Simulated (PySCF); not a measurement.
An unknown is described by computed data only.

Formula: C9H13F.

| Item | Value |
| --- | --- |
| NMR, other nuclei | isotropic shieldings of nuclei other than C and H, by class: 381 (1 F) ppm [GIAO PBE0/pcSseg-1] |
| 13C NMR | chemical shifts (computed TMS as zero) by class: 147.1 (1 C), 146.0 (1 C), 106.6 (1 C), 56.7 (1 C), 52.2 (1 C), 36.7 (1 C), 33.4 (1 C), 30.0 (1 C), 13.1 (1 C) ppm [GIAO PBE0/pcSseg-1] |
| Triplet | lowest triplet excitation (Tamm–Dancoff): 4.07 eV [TDA PBE0/def2-SVPD] |
| Valence photoelectron | vertical ionisation energy: 9.09 eV [ΔSCF PBE0/def2-SVPD] |
| Rotational structure | rotational constants A, B, C: 2.532, 1.026, 0.951 GHz [PBE0-D3(BJ)/def2-SVP] |
| Polarisability | 99.1 au [PBE0/def2-SVPD] |
| UV, first state | lowest singlet excitation: 6.59 eV (188 nm, f = 0.122) [TDDFT PBE0/def2-SVPD] |
| 1H NMR | chemical shifts (computed TMS as zero) by class: 6.47 (1 H), 6.02 (1 H), 1.98 (1 H), 1.62 (1 H), 1.56 (1 H), 1.55 (1 H), 1.43 (1 H), 1.25 (1 H), 1.07 (1 H), 1.06 (1 H), 0.99 (3 H) ppm [GIAO PBE0/pcSseg-1] |
| Dipole | 2.18 D [PBE0/def2-SVPD] |

Gas-phase values; electronic properties from PySCF, density fitting. Levels stand in brackets. The structure is a single PBE0-D3(BJ)/def2-SVP conformer in the gas phase; no vibrational or solvent corrections. NMR values are class means; diastereotopic atoms form classes of their own.

Task: Propose a structure and show how it fits.

Result: Numbering: `[CH3:1][CH2:2][C@@:3]12[CH:4]=[CH:5][C@@:6]([F:7])([CH2:8][CH2:9]1)[CH2:10]2`. Its formula, C9H13F, gives 3 degrees of unsaturation: 2 rings and 1 π bond in the structure found. 9 carbons fall into 9 classes; from least to most shielded: alkene CH carbon [C5] (147.1 ppm), alkene CH carbon [C4] (146.0 ppm), sp3 C–F carbon [C6] (106.6 ppm), ring CH2 carbon [C10] (56.7 ppm), sp3 carbon at a ring junction [C3] (52.2 ppm), ring CH2 carbon [C9] (36.7 ppm), ring CH2 carbon [C8] (33.4 ppm), chain CH2 carbon [C2] (30.0 ppm), methyl carbon [C1] (13.1 ppm). Hydrogen classes from least to most shielded: 1 H on an alkene CH carbon, C5 (6.47 ppm), 1 H on an alkene CH carbon, C4 (6.02 ppm), 1 H on a ring CH2 carbon, C8 (1.98 ppm), 1 H on a ring CH2 carbon, C10 (1.62 ppm), 1 H on a chain CH2 carbon, C2 (1.56 ppm), 1 H on a ring CH2 carbon, C9 (1.55 ppm), 1 H on a ring CH2 carbon, C8 (1.43 ppm), 1 H on a chain CH2 carbon, C2 (1.25 ppm), 1 H on a ring CH2 carbon, C10 (1.07 ppm), 1 H on a ring CH2 carbon, C9 (1.06 ppm), 3 H on a methyl carbon, C1 (0.99 ppm). The other shieldings belong to: 381 ppm, alkyl fluorine [F7]. The first electron is taken from the HOMO, whose largest Löwdin shares are 0.32 on each of 2 atoms of one kind (alkene CH carbon), 0.05 on a ring CH2 carbon and 0.05 on the sp3 C–F carbon. The optimised geometry has point group C1 and is an asymmetric top. Structure: `CC[C@@]12C=C[C@@](F)(CC1)C2`. Computed isomers that give other values at the same levels: `C=C/C(=C\CF)C(=C)CC` (rotational constant A: 1.544 GHz; this holds for the one conformer computed); `C=C(C)[C@@H]1CCCC=C1F` (rotational constant A: 2.011 GHz; this holds for the one conformer computed); `C=CC1=C[C@@H](F)[C@@H](CC)C1` (rotational constant A: 1.918 GHz; this holds for the one conformer computed). The assignments are read from this structure; whether some other isomer fits the data as well wasn't checked. The mirror image fits equally.

Wall times with 23 atoms in the input: PBE0/pcSseg-1 NMR shielding, 73 s; PBE0-D3(BJ)/def2-SVP geometry optimisation (4 runs), 91 s to 13 min each; TDDFT PBE0/def2-SVPD, 3.8 min. They ran on one thread (processor not recorded). The times give a sense of scale, and aren't a controlled comparison.
